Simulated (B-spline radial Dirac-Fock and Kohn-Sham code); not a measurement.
# Form factor and incoherent scattering function of No⁷⁵⁺

System: nobelium as No⁷⁵⁺ in the configuration 1s2 2s2 2p6 3s2 3p6 3d9.

Calculated with a radial atomic solver, using configuration-average Dirac-Fock orbitals. f₀ is the Fourier transform of the spherical electron density, S the Waller-Hartree incoherent function, and s = sin θ/λ.

| s (Å⁻¹) | f₀ | S |
| --- | --- | --- |
| 0 | 27.000 | 0.000 |
| 0.05 | 26.994 | 0.005 |
| 0.1 | 26.977 | 0.020 |
| 0.15 | 26.948 | 0.045 |
| 0.2 | 26.909 | 0.079 |
| 0.25 | 26.857 | 0.124 |
| 0.3 | 26.795 | 0.178 |
| 0.35 | 26.721 | 0.241 |
| 0.4 | 26.637 | 0.314 |
| 0.45 | 26.541 | 0.397 |
| 0.5 | 26.435 | 0.488 |
| 0.6 | 26.192 | 0.697 |
| 0.7 | 25.908 | 0.939 |
| 0.8 | 25.586 | 1.212 |
| 0.9 | 25.227 | 1.515 |
| 1 | 24.834 | 1.844 |
| 1.1 | 24.410 | 2.197 |
| 1.2 | 23.958 | 2.571 |
| 1.4 | 22.976 | 3.373 |
| 1.6 | 21.914 | 4.227 |
| 1.8 | 20.794 | 5.113 |
| 2 | 19.639 | 6.013 |
| 2.5 | 16.737 | 8.227 |
| 3 | 14.031 | 10.274 |
| 3.5 | 11.700 | 12.089 |
| 4 | 9.816 | 13.672 |
| 5 | 7.300 | 16.252 |
| 6 | 5.956 | 18.236 |

f₀ starts at the number of electrons, 27, and has fallen to half at s ≈ 3.11 Å⁻¹. The sum of ⟨r²⟩ over the electrons is 0.3111 bohr².
